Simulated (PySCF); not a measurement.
Isomers of C7H6N2, one GFN2-xTB conformer each. Single-point energies are computed at PBE0/pcSseg-1 (PySCF, gas phase, no added dispersion term), electronic only.

| SMILES | GFN2-xTB relative energy (kJ/mol) |
| --- | --- |
| C=N[C@@H]1C=CC(C#N)=C1 | 181.6 |
| N#Cc1ccccc1N | 0.0 |
| CC#Cc1cncnc1 | 59.9 |

Conformers: `[CH2:1]=[N:2][C@@H:3]1[CH:4]=[CH:5][C:6]([C:7]#[N:8])=[CH:9]1` with C1–N2–C3–C4 10°.

Question: What does PBE0/pcSseg-1 give for the same structures?

Answer: 
| SMILES | PBE0/pcSseg-1 E (Eh) | PBE0/pcSseg-1 (kJ/mol) | GFN2-xTB (kJ/mol) | point group |
| --- | --- | --- | --- | --- |
| N#Cc1ccccc1N | -379.36090 | 0.0 | 0.0 | near Cs |
| CC#Cc1cncnc1 | -379.29810 | 164.9 | 59.9 | near Cs |
| C=N[C@@H]1C=CC(C#N)=C1 | -379.27239 | 232.4 | 181.6 | C1 |

Both levels put the same isomer lowest; measured from each level's own lowest isomer, the values differ by up to 105.0 kJ/mol (CC#Cc1cncnc1: 59.9 against 164.9). As drawn, the lowest has an aromatic ring and an N–H bond, which the highest lacks; the highest has a C=N bond and a C=C bond outside aromatic rings, which the lowest lacks.

Question: Which frontier levels, dipoles and rotational constants go with these structures?

Answer: 
| SMILES | HOMO (eV, PBE0/pcSseg-1) | LUMO (eV) | dipole (D) | A, B, C (MHz) |
| --- | --- | --- | --- | --- |
| N#Cc1ccccc1N | -6.49 | -1.28 | 4.25 | 3014, 1537, 1018 |
| CC#Cc1cncnc1 | -7.23 | -1.45 | 3.41 | 5945, 847.0, 744.8 |
| C=N[C@@H]1C=CC(C#N)=C1 | -7.31 | -2.03 | 4.56 | 4508, 994.7, 907.7 |

Time and hardware: 3 timed runs behind this (PBE0/pcSseg-1 NMR shielding; inputs of 15 atoms) took 22 to 44 s of wall time each, on one thread of AMD EPYC 9R14 or Intel Xeon Platinum 8259CL (where recorded). Some hosts were shared with other jobs.
